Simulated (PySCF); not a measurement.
Here is a job for PySCF.
```python
from pyscf import gto, scf, dft

mol = gto.Mole()
mol.atom = '''
    I    -0.000000   -0.000000   -0.030036
    H     0.000000    0.000000    1.591930
'''
mol.basis = 'sto-3g'
mol.charge = 1
mol.spin = 1
mol.verbose = 5
mol.build()

mf = dft.UKS(mol)
mf.xc = 'camb3lyp'
mf.kernel()
mf.analyze()
```

Question: Give the number of basis functions at the level CAMB3LYP/STO-3G (PySCF).

Answer: 28

Question: Give the HOMO energy at the level CAMB3LYP/STO-3G.

Answer: -16.00 eV

Question: Predict the <S^2> from CAMB3LYP/STO-3G.

Answer: 0.751

Question: Estimate the total energy that CAMB3LYP/STO-3G returns for this input.

Answer: -6853.3137 Eh

Question: What nuclear repulsion energy does CAMB3LYP/STO-3G give?

Answer: 17.2916 Eh

These values belong to the state on which the SCF converged, which isn't shown to be the lowest.
